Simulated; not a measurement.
Results at the PBE0-D4/def2-TZVP geometry: size of the dipole moment (PBE/def2-TZVPP) 0.97 D; size of the dipole moment (B3LYP/def2-TZVPP) 0.97 D; HOMO energy (PBE/def2-TZVPP) -6.55 eV.

Each molecule was computed in one conformer, which needn't be the lowest.

**Question.** Which molecule gave them?
A. `C[SiH2]S[SiH2]F`
B. `FC[SiH]([SiH3])S`
C. `[NH2][GeH2][Si](N)(O)O`
D. `C[Si](F)([SiH3])S`

**Answer.** A. The others give `C[Si](F)([SiH3])S`: 1.20, 1.28, -6.43; `[NH2][GeH2][Si](N)(O)O`: 1.05, 1.15, -5.65; `FC[SiH]([SiH3])S`: 0.91, 1.01, -6.25.

B3LYP here is the variant with VWN-RPA as its local correlation; programs differ in this.

Wall-clock times of runs on species here: PBE0-D4/def2-TZVP vibrational analysis (2 runs), 2.8 to 3.3 min each. They ran on 4 threads of Arm Neoverse V2 (where recorded). Some shared hosts; development build.
